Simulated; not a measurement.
Reactions of `C=CC=N`.

Computed with an electronic-structure code on PBE0-D4/def2-TZVP structures; ΔE is electronic, products minus reactants. CCSD(T)/CBS is the MP2 limit (def2-TZVPP, def2-QZVPP) plus CCSD(T) − MP2 in def2-TZVPP, frozen cores. This one scheme is used for every species. DFT in def2-TZVPP. Elements past krypton have def2 core potentials. For Te outer-core shells are correlated without core-valence functions, which leaves a few kJ/mol of doubt a bond. One conformer a species, not always the lowest.

```
                                                   reaction  CCSD(T)/CBS(def2) (eV)
`C=CC=N` + `BN[SiH2][SiH3]` → `BN(C=C)[SiH2][SiH3]` + `C=N`                    0.33
                        `C=CC=N` + `NCS` → `N=CNCS` + `C=C`                   -0.42
                `C=CC=N` + `COB(O)O` → `C=CCOB(O)O` + `C=N`                       ?
         `C=CC=N` + `[SiH3][TeH]` → `N=C[Te][SiH3]` + `C=C`                    0.10
```

(1) Fill in the missing values. (Best estimate.)

Largest T1 diagnostic: 0.014, for `N=C[Te][SiH3]`.

Results:

(1) The calculation gave: `C=CC=N` + `COB(O)O` → `C=CCOB(O)O` + `C=N`: +0.16 eV.

Wall times of runs on species here: PBE0-D4/def2-TZVP vibrational analysis (8 runs), 11 s to 2 min each. They ran on 2 to 4 threads of various AMD EPYC and Arm Neoverse processors (where recorded), plus one NVIDIA H100 GPU for one of the runs. Some shared hosts and GPUs; development build.
